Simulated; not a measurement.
All-electron atom: Cf+ in [Rn] 5f10 7s1 (the NIST ground configuration).

Calculated with a radial shooting solver on a logarithmic mesh with Libxc functionals: scalar-relativistic Kohn-Sham, LDA (Slater exchange, VWN5 correlation), spin-polarised, spherical densities, point nucleus; open shells are filled with parallel spins first (spin-orbit coupling, left out, can overturn this in heavy ions).

Energy parts (hartree):
part                       energy
total                 -32929.6142
kinetic                39984.4868
electron-nucleus      -84521.5109
Hartree                12121.8652
exchange-correlation    -514.4553

Orbitals (lengths in bohr, moments of r in powers of bohr; r(max) is where P^2 peaks):
1s up: occ. 1; eigenvalue (hartree) -4988.483; <r^2> 0.0002172; <r> 0.01237; r(max) 0.007190
1s down: occ. 1; eigenvalue (hartree) -4988.483; <r^2> 0.0002172; <r> 0.01237; r(max) 0.007190
2s up: occ. 1; eigenvalue (hartree) -956.2119; <r^2> 0.003219; <r> 0.05192; r(max) 0.04364
2s down: occ. 1; eigenvalue (hartree) -956.2106; <r^2> 0.003219; <r> 0.05192; r(max) 0.04364
2p up: occ. 3; eigenvalue (hartree) -774.2357; <r^2> 0.002993; <r> 0.04937; r(max) 0.03807
2p down: occ. 3; eigenvalue (hartree) -774.2345; <r^2> 0.002993; <r> 0.04937; r(max) 0.03807
3s up: occ. 1; eigenvalue (hartree) -246.3714; <r^2> 0.02066; <r> 0.1342; r(max) 0.1241
3s down: occ. 1; eigenvalue (hartree) -246.3533; <r^2> 0.02066; <r> 0.1342; r(max) 0.1241
3p up: occ. 3; eigenvalue (hartree) -196.6636; <r^2> 0.02280; <r> 0.1401; r(max) 0.1287
3p down: occ. 3; eigenvalue (hartree) -196.6446; <r^2> 0.02280; <r> 0.1401; r(max) 0.1287
3d up: occ. 5; eigenvalue (hartree) -157.9794; <r^2> 0.01909; <r> 0.1279; r(max) 0.1055
3d down: occ. 5; eigenvalue (hartree) -157.9638; <r^2> 0.01909; <r> 0.1279; r(max) 0.1055
4s up: occ. 1; eigenvalue (hartree) -65.16040; <r^2> 0.09408; <r> 0.2888; r(max) 0.2755
4s down: occ. 1; eigenvalue (hartree) -65.14678; <r^2> 0.09409; <r> 0.2888; r(max) 0.2755
4p up: occ. 3; eigenvalue (hartree) -48.98486; <r^2> 0.1121; <r> 0.3142; r(max) 0.2980
4p down: occ. 3; eigenvalue (hartree) -48.97219; <r^2> 0.1121; <r> 0.3142; r(max) 0.2980
4d up: occ. 5; eigenvalue (hartree) -34.27108; <r^2> 0.1213; <r> 0.3249; r(max) 0.3004
4d down: occ. 5; eigenvalue (hartree) -34.25712; <r^2> 0.1213; <r> 0.3248; r(max) 0.3005
4f up: occ. 7; eigenvalue (hartree) -19.19161; <r^2> 0.1160; <r> 0.3157; r(max) 0.2574
4f down: occ. 7; eigenvalue (hartree) -19.17234; <r^2> 0.1159; <r> 0.3157; r(max) 0.2575
5s up: occ. 1; eigenvalue (hartree) -15.06501; <r^2> 0.3873; <r> 0.5886; r(max) 0.5627
5s down: occ. 1; eigenvalue (hartree) -15.00757; <r^2> 0.3864; <r> 0.5880; r(max) 0.5623
5p up: occ. 3; eigenvalue (hartree) -9.90726; <r^2> 0.4998; <r> 0.6673; r(max) 0.6297
5p down: occ. 3; eigenvalue (hartree) -9.83617; <r^2> 0.4985; <r> 0.6664; r(max) 0.6290
5d up: occ. 5; eigenvalue (hartree) -4.92546; <r^2> 0.6799; <r> 0.7737; r(max) 0.7043
5d down: occ. 5; eigenvalue (hartree) -4.84393; <r^2> 0.6786; <r> 0.7728; r(max) 0.7032
5f up: occ. 7; eigenvalue (hartree) -0.43364; <r^2> 1.755; <r> 1.185; r(max) 0.8725
5f down: occ. 3; eigenvalue (hartree) -0.35526; <r^2> 1.846; <r> 1.208; r(max) 0.8722
6s up: occ. 1; eigenvalue (hartree) -2.35733; <r^2> 1.883; <r> 1.298; r(max) 1.183
6s down: occ. 1; eigenvalue (hartree) -2.28356; <r^2> 1.902; <r> 1.304; r(max) 1.186
6p up: occ. 3; eigenvalue (hartree) -1.16514; <r^2> 3.077; <r> 1.650; r(max) 1.441
6p down: occ. 3; eigenvalue (hartree) -1.10859; <r^2> 3.125; <r> 1.663; r(max) 1.449
6d up: occ. 0; eigenvalue (hartree) -0.26193; <r^2> 10.33; <r> 2.959; r(max) 2.254
6d down: occ. 0; eigenvalue (hartree) -0.22531; <r^2> 11.21; <r> 3.066; r(max) 2.281
7s up: occ. 1; eigenvalue (hartree) -0.36858; <r^2> 13.72; <r> 3.500; r(max) 3.069
7s down: occ. 0; eigenvalue (hartree) -0.33356; <r^2> 14.44; <r> 3.583; r(max) 3.097
7p up: occ. 0; eigenvalue (hartree) -0.20149; <r^2> 25.67; <r> 4.785; r(max) 4.214
7p down: occ. 0; eigenvalue (hartree) -0.17807; <r^2> 28.86; <r> 5.065; r(max) 4.414

The highest occupied level is 5f down at -9.667 eV. The density falls to 0.001 e/bohr^3 at r = 4.39 bohr. Summed over all electrons, <r^2> = 68.58 bohr^2, which gives a Langevin (diamagnetic) susceptibility term of -54.3 x 10^-6 cm^3/mol. Spin moment in Bohr magnetons: 5. For comparison, the ionisation energy in NIST's Atomic Spectra Database is 12.0 eV (semi-empirical). In exact Kohn-Sham theory the highest level is minus the ionisation energy, but local and semilocal functionals leave it too shallow, through self-interaction and a potential that decays too fast; potentials with the right tail come closer.

The calculation behind this needed 0.46 s of wall time on one thread (processor not recorded).
